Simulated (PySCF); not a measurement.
Job file and geometry (Å, from GFN2-xTB) of an NMR shielding run on SMILES C#CCB[C@H]1CC1=C, C$_{7}$H$_{9}$B, GIAO PBE0/pcSseg-1 NMR shielding, non-relativistic, gas phase in PySCF; density fitting, a coarse starting grid and PySCF grid level 2 are the driver's defaults:

```
$ OMP_NUM_THREADS=1 python probes_run.py task.json out

{"job": {"kind": "nmr", "xc": "PBE0", "basis": "pcSseg-1"}, "charge": 0, "multiplicity": 1}
C      3.056630     1.040015     0.730689
C      2.536214     0.238598     0.009732
C      1.892147    -0.722516    -0.859044
B      0.312006    -0.641893    -0.936931
C     -0.481181     0.417177    -0.154032
C     -1.891678     0.844768    -0.607942
C     -1.720919    -0.002174     0.552811
C     -2.222291    -0.679260     1.550752
H      3.521552     1.735711     1.362992
H      2.304990    -0.605934    -1.867982
H      2.186825    -1.728321    -0.537887
H     -0.252469    -1.426300    -1.603318
H      0.079249     1.188394     0.367672
H     -2.168245     1.880178    -0.466682
H     -2.277239     0.410002    -1.519520
H     -3.285143    -0.711195     1.730208
H     -1.597446    -1.225220     2.238574
```

Question: What does the program print?

Answer: 
```
coarse grid: 14272 points
cycle   1  E = -296.3571447603  dE =  1.144e+00  |g| = 4.461e-01  |ddm| = 3.920e+00
cycle   2  E = -296.3708685261  dE = -1.372e-02  |g| = 3.948e-01  |ddm| = 9.849e-01
cycle   3  E = -296.4124818865  dE = -4.161e-02  |g| = 4.165e-02  |ddm| = 4.350e-01
cycle   4  E = -296.4127328418  dE = -2.510e-04  |g| = 2.826e-02  |ddm| = 6.354e-02
cycle   5  E = -296.4129041343  dE = -1.713e-04  |g| = 1.260e-02  |ddm| = 2.713e-02
cycle   6  E = -296.4129408096  dE = -3.668e-05  |g| = 2.799e-03  |ddm| = 1.105e-02
cycle   7  E = -296.4129426735  dE = -1.864e-06  |g| = 4.412e-04  |ddm| = 2.530e-03
final grid: 138016 points
cycle   8  E = -296.4608488402  dE = -4.187e-05  |g| = 7.504e-03  |ddm| = 4.391e-02
cycle   9  E = -296.4608472663  dE =  1.574e-06  |g| = 8.023e-03  |ddm| = 1.432e-02
cycle  10  E = -296.4608636890  dE = -1.642e-05  |g| = 1.487e-03  |ddm| = 7.581e-03
cycle  11  E = -296.4608642245  dE = -5.355e-07  |g| = 2.545e-04  |ddm| = 1.267e-03
cycle  12  E = -296.4608642361  dE = -1.157e-08  |g| = 1.491e-04  |ddm| = 2.884e-04
cycle  13  E = -296.4608642413  dE = -5.238e-09  |g| = 4.813e-05  |ddm| = 1.359e-04
cycle  14  E = -296.4608642419  dE = -5.627e-10  |g| = 7.352e-06  |ddm| = 3.944e-05
converged SCF energy = -296.4608642419

GIAO shielding tensors (ppm)
atom      isotropic    diamagn.    paramagn.     s11        s22        s33       span
  0 C      112.038     257.807    -145.769     41.221     41.356    253.536    212.314
  1 C       98.382     263.338    -164.956     -3.846      7.305    291.686    295.531
  2 C      166.536     253.729     -87.193    150.014    172.096    177.499     27.485
  3 B       19.337     190.186    -170.850    -58.066      0.100    115.976    174.042
  4 C      161.773     250.403     -88.630    111.078    166.031    208.210     97.132
  5 C      169.198     255.403     -86.206    147.640    166.021    193.932     46.293
  6 C       42.464     263.717    -221.253    -43.506     -3.723    174.620    218.126
  7 C       78.158     255.284    -177.126    -20.302     88.309    166.469    186.771
  8 H       30.234      34.662      -4.428     24.791     25.513     40.398     15.608
  9 H       29.214      26.469       2.745     23.909     28.140     35.593     11.684
 10 H       29.198      27.876       1.322     24.047     28.178     35.369     11.323
 11 H       25.177      30.885      -5.708     19.733     27.154     28.643      8.911
 12 H       29.061      33.809      -4.748     23.091     27.868     36.224     13.133
 13 H       29.841      31.113      -1.272     24.811     26.607     38.106     13.295
 14 H       29.929      31.325      -1.396     24.911     26.905     37.970     13.060
 15 H       25.883      27.571      -1.688     23.649     24.003     29.997      6.348
 16 H       26.043      32.905      -6.862     23.643     24.025     30.461      6.819
```

Size and cost of the density-fitted run: 181 basis functions, 35 s wall time on 1 thread of an Arm Neoverse V1, shared host; peak memory 0.82 GiB.
